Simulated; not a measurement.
Consider the ligand exchange at the Si–C bond: `CC(=N)[SiH3]` + NH₃ → `N[SiH3]` + `CC=N`.

Calculated with an electronic-structure code (gas phase, PBE0-D4/def2-TZVP geometries, no zero-point term in ΔE). CBS: MP2 limit from def2 TZ/QZ plus the TZ coupled-cluster correction, frozen cores. This one scheme is used for every species. DFT in def2-TZVPP. HSE06 is defined as in plane-wave codes. One conformer a species, not always the lowest.

Question: Is it downhill or uphill in electronic energy at CCSD(T)/CBS, and by how much? (An estimate is asked.)

Answer: Computed: Downhill: ΔE = -52.7 kJ/mol.

Question: What do these levels give: LDA (SPW92), PBE-QIDH, r2SCAN, HSE06, BHLYP, CCSD/def2-SVP? (Best estimate.)

Answer: the program gave: LDA (SPW92) -47.0, PBE-QIDH -56.2, r2SCAN -53.6, HSE06 -53.3, BHLYP -65.7, CCSD/def2-SVP -54.2 kJ/mol.

Largest T1 diagnostic among the species: 0.012.

From BLYP to BHLYP (50 % exact exchange), in def2-TZVPP and without D4, ΔE moves by −10.3 kJ/mol. Leaving LDA and LC-ωPBE aside and taking each functional with its dispersion term where it has one, the values, not all of them listed here, spread over 18.2 kJ/mol, from BHLYP-D4 to revPBE-D4.

Wall times of runs on species here (4 to 11 atoms): CCSD(T)/def2-SVP single point (4 runs), 0.3 to 4.9 s each; PBE0-D4/def2-TZVP vibrational analysis (4 runs), 7.5 s to 3.3 min each. They ran on 2 to 4 threads of various AMD EPYC and Arm Neoverse processors (where recorded). Some hosts were shared with other jobs. The program was a development build.
